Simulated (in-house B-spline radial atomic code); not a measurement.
# RPA correlation on SCAN: Md⁸⁺

Configuration [Rn] 5f7, highest spin, mean-field start SCAN. Computed with a B-spline radial code for spherical atoms: all electrons, scalar-relativistic (spin-free one-electron X2C), finite nucleus, each spin shell either full or empty, empty states to l = 9 with an (l + 1/2)⁻⁴ tail; G0W0 by contour deformation at full frequency.

Without the two-electron picture change, the correlation of inner shells comes somewhat too large for so heavy an element.

The highest G0W0 level has too low a weight to be given.

Command:
```bash
python run_gw.py task.json out
```
Settings (radii: box in bohr, nucleus in fm):
```
Z                        101
electrons                93
configuration            [Rn] 5f7
hamiltonian              x2c
method                   scan,scan
lmax                     9
rms_radius               5.89206
spin_polarised           True
box_radius               7.7
intervals                65
```

Time taken, with all properties: 7.9 s on 1 thread of Arm Neoverse V2, on a shared host.

Energies (hartree):

| term | value |
| --- | --- |
| mean-field total | -35647.14260 |
| Hartree-Fock functional on these orbitals | -35636.51015 |
| direct second order | -9.9302 |
| second-order exchange | 2.4495 |
| SOSEX correction | 2.3249 |

Q: What is the RPA correlation energy, and what remains with SOSEX?

A: RPA gives -8.8521 hartree (-2.59 eV per electron); RPA + SOSEX gives -6.5272, and the second-order doubles -7.4806 hartree (no singles). RPA lacks exchange-type terms and so overcorrelates at short range.
